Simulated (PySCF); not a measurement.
## Substituent effects on chemical shifts

Parent skeleton `[CH2:1]1[CH2:2][SiH2:3][NH:4][SiH2:5]1`; one hydrogen on atom 1 is replaced by X. Hydrogens on one atom are averaged.

- shieldings: GIAO PBE0/pcSseg-1
- geometry: PBE0-D3(BJ)/def2-SVP
- run in PySCF 2.14.0 with density-fitted response routines
- one conformer, one averaged value for each set of equivalent atoms, no relativistic terms, in vacuum

References, each an isolated molecule treated in the same way: TMS for ¹³C (σref 184.41), ²⁹Si (σref 351.99), ¹H (σref 31.27); ¹⁵N (σref 265.67) against NH3.

Parent (X = H): C1 6.0, C2 6.0, Si3 -18.6, N4 8.2, Si5 -18.6, H(C1) 1.03, H(C2) 1.03, H(Si3) 4.87, H(Si5) 4.87 ppm. Effects are Δδ = δ(X) − δ(H), positive for deshielding.

(1) Order these by the shift of C1, most shielded first.
A. X = OC2H5
B. X = N-pyrrolyl
C. X = CH=NMe
D. X = SO2CH3
E. X = N(SiH3)2

(2) Order these by the shift of N4, most shielded first.
A. X = SO2CH3
B. X = BMe2
C. X = N(SiH3)2

(3) Order these by the shift of Si3, most shielded first.
A. X = SO2CH3
B. X = N(SiH3)2
C. X = N-pyrrolyl
D. X = CH=NMe

Answers

(1) C (+26.5 ppm), E (+38.0 ppm), B (+40.0 ppm), D (+48.0 ppm), A (+62.9 ppm).

(2) C (-1.0 ppm), B (+1.3 ppm), A (+3.5 ppm).

(3) B (-3.6 ppm), C (-2.0 ppm), D (+1.7 ppm), A (+4.2 ppm).

Experimental scales use liquid or dissolved standards, which lie at an offset from isolated NH3 (liquid NH3: subtract about 20 ppm). Unscaled 15N shifts of sp2 nitrogen come out 20 to 40 ppm too high even then.

Run times: 8 timed runs behind this (PBE0/pcSseg-1 NMR shielding; inputs of 14 to 22 atoms) needed 16 s to 2.1 min of wall time each (median 87 s), on one thread of Arm Neoverse N1 or Arm Neoverse V2 (where recorded). Some hosts were shared with other jobs, which can slow a run.
